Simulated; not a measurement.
`FC(F)(F)[O][SnH3]` + `[AlH2][SH]` → `[AlH2][S][SnH3]` + `OC(F)(F)F` at 700 K and 1 bar (ligand exchange at the Sn–O bond).

Program: an electronic-structure code. Geometries: PBE0-D4/def2-TZVP. ΔE: electronic, gas phase. CCSD(T)/CBS is the MP2 limit (def2-TZVPP, def2-QZVPP) plus CCSD(T) − MP2 in def2-TZVPP, frozen cores. This one scheme is used for every species. Elements past krypton have def2 core potentials. For Sn outer-core shells are correlated without core-valence functions, which leaves a few kJ/mol of doubt a bond. Each species was taken in one conformer, which may not be the lowest.

```csv
species,CCSD(T)/CBS energy (Eh),H − E (kJ/mol),S (J/(mol·K))
`FC(F)(F)[O][SnH3]`,-628.44046,183.0,497.2
`[AlH2][SH]`,-641.61836,102.7,330.6
`[AlH2][S][SnH3]`,-856.85532,166.5,461.5
`OC(F)(F)F`,-413.21409,127.1,364.8
```

H − E and S are ideal-gas, rigid-rotor, harmonic terms from PBE0-D4/def2-TZVP, for one conformer and one mirror image of each species. 1 Eh = 2625.50 kJ/mol, R = 8.31446 J/(mol·K).

Q: By hand: ΔE, ΔH, ΔS and ΔG.

A: ΔE = (-856.85532) + (-413.21409) − (-628.44046) − (-641.61836) = -0.01059 Eh = -27.8 kJ/mol. Δ(H − E) = 166.5 + 127.1 − 183.0 − 102.7 = 7.9, so ΔH = -19.9 kJ/mol. ΔS = 461.5 + 364.8 − 497.2 − 330.6 = -1.5 J/(mol·K). ΔG = -19.9 − 700 × (-1.5)/1000 = -18.8 kJ/mol.

Q: By hand: the equilibrium constant, and the temperature at which ΔG would vanish if ΔH and ΔS stayed fixed.

A: log₁₀ K = −ΔG/(RT ln 10) = 1.4. ΔG = 0 at ΔH/ΔS = 13267 K, far beyond where these terms or the molecules hold.

The number of gas molecules stays the same, so ΔS is small and ΔH decides. A doubt of 5 kJ/mol in ΔE shifts log₁₀ K by 0.4 here. Other conformers and mirror images would add mixing entropy, several J/(mol·K) or more a flexible species. Modes under 60 cm⁻¹, often nearly free rotors, make the harmonic entropy too high. These are equilibria of isolated gas molecules and say nothing of rates. Largest T1 diagnostic: 0.013 (customary marks: 0.02 for closed shells, 0.045 for open ones).

Wall-clock times of runs on species here (5 to 9 atoms): PBE0-D4/def2-TZVPP single point (4 runs), 1.6 to 4.5 s each on 2 to 4 threads; MP2/def2-QZVPP single point (3 runs), 11 to 22 s each on 2 to 4 threads; PBE0-D4/def2-TZVP relaxation (4 runs), 9 to 62 s each on 2 to 4 threads; CCSD(T)/def2-QZVPP single point, 59 s on 2 threads; CCSD(T)/def2-TZVPP single point (4 runs), 5.5 s to 6.6 min each on 2 to 4 threads; PBE0-D4/def2-TZVP vibrational analysis (4 runs), 32 s to 2.8 min each on 2 to 4 threads. The processor was Arm Neoverse V1 (where recorded). Some hosts were shared, so the times are rough. The program was a development build.
